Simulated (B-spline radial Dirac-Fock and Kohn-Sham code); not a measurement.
**The Es atom: differential elastic cross section for electrons at 68 eV**

These are calculated numbers from a radial B-spline solver; the model is relativistic (Dirac) partial waves in the static field of the Dirac-Fock atom with Furness-McCarthy exchange, without polarisation or absorption potentials. Below a few hundred eV the neglected polarisation potential matters, most of all at small angles.

| θ (°) | dσ/dΩ (Å²/sr) | Sherman function |
| --- | --- | --- |
| 0 | 46.5 | 0.000 |
| 10 | 27.7 | 0.013 |
| 20 | 7.42 | 0.047 |
| 30 | 1.29 | 0.108 |
| 40 | 0.252 | -0.081 |
| 50 | 0.122 | -0.596 |
| 60 | 0.0422 | -0.993 |
| 70 | 0.0289 | 0.433 |
| 80 | 0.0525 | 0.735 |
| 90 | 0.0359 | 0.495 |
| 100 | 0.0491 | -0.616 |
| 110 | 0.188 | -0.361 |
| 120 | 0.340 | -0.206 |
| 130 | 0.289 | -0.147 |
| 140 | 0.0691 | -0.142 |
| 150 | 0.0459 | 0.163 |
| 160 | 0.493 | 0.016 |
| 170 | 1.17 | 0.003 |
| 180 | 1.50 | 0.000 |

**Question.** What integrated cross sections go with this distribution?

**Answer.** The total elastic cross section is 11.3 Å², the first transport cross section 2.73 Å² and the second, weighted with (3/2) sin²θ, 2.41 Å². The mean deflection is ⟨1 − cos θ⟩ = 0.242, and 12 % of the collisions scatter beyond 90°.

On this grid of angles the cross section has minima near 70°, 90°, 150°, from interference among the few low partial waves with large phase shifts.

Phase shifts modulo π (rad) for κ = −1 to −5: 0.631, 1.025, 1.105, 0.383, 0.867.
